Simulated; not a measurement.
Ionisation ladder of rhenium, from Re to Re21+. Each ion is in the ground configuration listed by NIST, and IE = E(next ion) - E(this ion). Calculated with a radial shooting solver on a logarithmic mesh with Libxc functionals: scalar-relativistic Kohn-Sham, BLYP, spin-polarised, spherical densities, finite nucleus; open shells are filled with parallel spins first (spin-orbit coupling, left out, can overturn this in heavy ions); Fermi nuclear charge, rms radius 5.3698 fm.

species           configuration  E (hartree)  IE, Delta-SCF (eV)  -e(HOMO) (eV)     HOMO  <r> HOMO (bohr)  IE, NIST (eV)       kind  error (eV)
Re            [Xe] 4f14 5d5 6s2  -16690.5136               8.067          4.982  6s down             3.23          7.834       exp.      +0.233
Re+           [Xe] 4f14 5d5 6s1  -16690.2172              16.989         13.311    6s up             2.81           16.6  semi-emp.      +0.389
Re2+              [Xe] 4f14 5d5  -16689.5929              28.084         22.355    5d up             1.77             27     theory      +1.084
Re3+              [Xe] 4f14 5d4  -16688.5608              40.280         34.016    5d up             1.67             39     theory      +1.180
Re4+              [Xe] 4f14 5d3  -16687.0805              53.420         46.719    5d up             1.60             52     theory      +1.520
Re5+              [Xe] 4f14 5d2  -16685.1174              67.342         60.280    5d up             1.53             67     theory      +0.342
Re6+              [Xe] 4f14 5d1  -16682.6426              81.907         74.551    5d up             1.48          82.71  semi-emp.      -0.803
Re7+                  [Xe] 4f14  -16679.6326              147.47         138.09       4f            0.572          144.4  semi-emp.        +3.1
Re8+     [Kr] 4d10 4f14 5s2 5p5  -16674.2130              166.23         156.90  5p down             1.12            165     theory        +1.2
Re9+     [Kr] 4d10 4f14 5s2 5p4  -16668.1043              185.29         175.81  5p down             1.11            187     theory        -1.7
Re10+    [Kr] 4d10 4f14 5s2 5p3  -16661.2950              209.04         199.13    5p up             1.09            208     theory        +1.0
Re11+    [Kr] 4d10 4f14 5s2 5p2  -16653.6127              244.98         219.26    5p up             1.07            236     theory        +9.0
Re12+    [Kr] 4d10 4f13 5s2 5p2  -16644.6097              233.99         243.84    5p up             1.05            268     theory       -34.0
Re13+        [Kr] 4d10 4f14 5s2  -16636.0109              295.23         277.95       4f            0.548            291     theory        +4.2
Re14+        [Kr] 4d10 4f13 5s2  -16625.1614              330.75         312.77  4f down            0.536            330     theory        +0.7
Re15+        [Kr] 4d10 4f12 5s2  -16613.0065              367.63         348.99  4f down            0.524            377     theory        -9.4
Re16+        [Kr] 4d10 4f11 5s2  -16599.4964              402.30         386.54  4f down            0.513            403     theory        -0.7
Re17+            [Kr] 4d10 4f12  -16584.7122              425.52         406.18  4f down            0.516            429     theory        -3.5
Re18+            [Kr] 4d10 4f11  -16569.0746              465.09         445.13  4f down            0.506            476     theory       -10.9
Re19+            [Kr] 4d10 4f10  -16551.9829              505.87         485.32  4f down            0.496            520     theory       -14.1
Re20+             [Kr] 4d10 4f9  -16533.3925              547.83         526.71  4f down            0.487            570     theory       -22.2
Re21+             [Kr] 4d10 4f8  -16513.2602              590.92         569.25  4f down            0.478            620     theory       -29.1

Reference values: NIST Atomic Spectra Database (exp. = measured, semi-emp. = semi-empirical, theory = theoretical value adopted there). Errors are taken from the NIST values before rounding. The ionisation energy per charge of the ion left behind rises most, in proportion, at Re7+ ([Xe] 4f14), from 11.701 to 18.434 eV. Against the entries that are not theoretical the mean signed error is +1.6 % and the largest +3.0 %. Open shells are spherical and high-spin; term and fine-structure splittings are not resolved. Spin-orbit splitting is averaged out at the scalar-relativistic level. Where the value falls from one ion to the next, the NIST configurations are not the lowest of this model.

Run times: 23 timed runs behind this took 0.22 to 0.33 s of wall time each (median 0.26 s), on one thread (processor not recorded).
